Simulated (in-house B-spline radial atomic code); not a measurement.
Ionising U⁵⁺ with different functionals

Computed with a B-spline radial code for spherical atoms: scalar-relativistic (spin-free X2C) Hamiltonian, Fermi nucleus of rms radius 5.8571 fm, spin-polarised at highest spin, spherical fractional occupations for the functionals, the average over the highest-spin determinants for Hartree-Fock. The ionisation energy is the difference of two self-consistent energies, [Rn] 5f1 → [Xe] 4f14 5d10 6s2 6p6, without Breit or QED terms; ε is the level of the shell that loses the electron (its least bound occupied spin orbital). There is no spin-orbit coupling in this Hamiltonian.

Hybrids are left out here: with spherical fractional occupations of an open shell their exact exchange keeps a self-interaction that integer-occupation calculations don't have.

| method | rung | ΔSCF (eV) | -ε(5f) (eV) |
| --- | --- | --- | --- |
| Hartree-Fock | Hartree-Fock | 60.74 | 62.17 |
| LDA VWN5 | LDA | 63.66 | 55.62 |
| LDA PW92 | LDA | 63.65 | 55.61 |
| LDA exchange-only | LDA | 61.84 | 53.86 |
| PBE | GGA | 63.38 | 55.36 |
| PBEsol | GGA | 63.44 | 55.41 |
| BLYP | GGA | ? | ? |
| RPBE | GGA | 63.34 | 55.33 |
| PW91 | GGA | 63.45 | 55.43 |
| BP86 | GGA | 63.47 | 55.45 |
| AM05 | GGA | 63.48 | 55.45 |
| OLYP | GGA | 63.83 | 55.79 |
| TPSS | meta-GGA | 63.12 | 55.14 |
| SCAN | meta-GGA | 62.84 | 54.92 |
| r2SCAN | meta-GGA | ? | ? |
| revTPSS | meta-GGA | 63.15 | 55.17 |

(1) What does r2SCAN give?

(2) What does BLYP give?

(3) How do they compare with the NIST value?

## Answers

(1) ΔSCF 62.81 eV, and -ε(5f) = 54.89 eV.

(2) ΔSCF 63.11 eV, and -ε(5f) = 55.09 eV.

(3) NIST lists 62 eV ± 1.6 (semi-empirical, ground level to ground level). Errors run from -1.26 to +1.83 eV; all lie within about twice that uncertainty, so the table can't rank the methods. Hartree-Fock also lacks correlation.

Time and hardware: 16 timed runs behind this took 0.34 to 0.96 s of wall time each (median 0.4 s), on one thread (processor not recorded).
